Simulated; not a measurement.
One change: `[AlH2][CH]1O[SiH2]1` becomes `N[SiH2]C1O[SiH2]1`.

PBE0-D4/def2-TZVP geometries, multiplicity 1. Each molecule was computed in one conformer, which needn't be the lowest.

```tsv
property	`[AlH2][CH]1O[SiH2]1`
HOMO–LUMO gap (B3LYP/def2-TZVPP) / eV	5.42
zero-point energy (PBE0-D4/def2-TZVP) / kJ/mol	130.8
ideal-gas entropy at 298 K and 1 bar (rigid rotor, harmonic PBE0-D4/def2-TZVP) / J/(mol·K)	324
HOMO–LUMO gap (PBE0/def2-TZVPP) / eV	5.86
size of the dipole moment (ωB97M-V/def2-TZVPP) / D	1.77
LUMO energy (B3LYP/def2-TZVPP) / eV	-1.62
```

Problem. Give the same properties after the change, and the shifts. (Estimate.)

Solution. Computed: 
```
                                                                                  property  `N[SiH2]C1O[SiH2]1`  shift
                                                     HOMO–LUMO gap (B3LYP/def2-TZVPP) / eV                 6.05   0.63
                                            zero-point energy (PBE0-D4/def2-TZVP) / kJ/mol                211.4   80.6
ideal-gas entropy at 298 K and 1 bar (rigid rotor, harmonic PBE0-D4/def2-TZVP) / J/(mol·K)                  356     32
                                                      HOMO–LUMO gap (PBE0/def2-TZVPP) / eV                 6.49   0.63
                                        size of the dipole moment (ωB97M-V/def2-TZVPP) / D                 1.11  -0.66
                                                       LUMO energy (B3LYP/def2-TZVPP) / eV                -0.78   0.84
```

With PBE0 the HOMO rises by 0.23 eV and the LUMO rises by 0.86 eV, so the gap widens by about 0.63 eV. PBE moves the HOMO by 0.29 eV and ωB97M-V by 0.16 eV. The zero-point energy changes by 80.6 kJ/mol with +9 modes. Dipoles are sizes alone; their direction can turn.

B3LYP here is the variant with VWN-RPA as its local correlation; programs differ in this.

Positive LUMOs are unbound, so they and the gaps depend on the basis.

Wall times of runs on species here (9 to 12 atoms): PBE0-D4/def2-TZVPP single point (2 runs), 3 to 3.8 s each; B97M-V/def2-TZVPP single point (2 runs), 11 to 13 s each; wB97M-V/def2-TZVPP single point (2 runs), 11 to 15 s each; PBE0-D4/def2-TZVP relaxation (2 runs), 34 to 43 s each; PBE0-D4/def2-TZVP vibrational analysis (2 runs), 2.5 to 10 min each. They ran on 2 to 4 threads of Arm Neoverse V1 or Arm Neoverse V2 (where recorded). Some hosts were shared, and the program was a development build.
